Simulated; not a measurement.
**A geometry optimisation of CH6AlOSn+ with r2SCAN-D4/def2-SVP**

The starting geometry of this gas-phase singlet was optimised with GFN2-xTB.

```xyz
10

C    -0.1676   -0.8914   -1.5608
Al    0.0904    0.1754    0.0601
O     1.0216    1.6757   -0.0045
Sn    0.5699    1.8460    2.3676
H     0.2821   -0.4050   -2.4345
H     1.4859    2.1621   -0.6849
H    -1.2275   -1.0463   -1.7744
H    -1.1632    0.8660    1.1280
H     0.2853   -1.8805   -1.4606
H     0.8383   -0.3497    1.6004
```

Problem. Predict what becomes of its bonds when it is optimised with r2SCAN-D4/def2-SVP.

Solution. New bonds form, giving a structure with H8 bridging Sn4 and Al2, H10 bridging Sn4 and Al2, given below by its coordinates. Contacts that close: O3–Sn4 (2.42 → 2.29 Å), Sn4–H8 (2.35 → 1.96 Å), Sn4–H10 (2.34 → 1.97 Å).

The energy falls by 0.75 eV over 38 steps:

```csv
step,E − E(last) (eV)
1,0.748
5,0.032
9,0.012
13,0.011
17,0.009
22,0.005
26,0.003
30,0.001
34,0.000
38,0.000
```

Final geometry (Å):

```xyz
10

C    -0.1994   -0.9556   -1.5452
Al    0.1620    0.2405   -0.0963
O     0.6488    1.9621    0.0175
Sn    0.5780    1.4737    2.2502
H     0.6981   -1.1069   -2.1674
H     1.2975    2.5174   -0.4367
H    -0.9965   -0.5526   -2.1915
H    -0.9005    0.6280    1.2849
H    -0.5252   -1.9408   -1.1749
H     1.2524   -0.1132    1.2958
```

Frequencies at the end are all real (lowest 69 cm⁻¹). Atoms past krypton carry core potentials, without spin–orbit terms. Run with an electronic-structure code, 3.6 min on 2 threads of Intel(R) Xeon(R) Processor @ 2.50GHz (Skylake/Cascade Lake), with other jobs on the host.
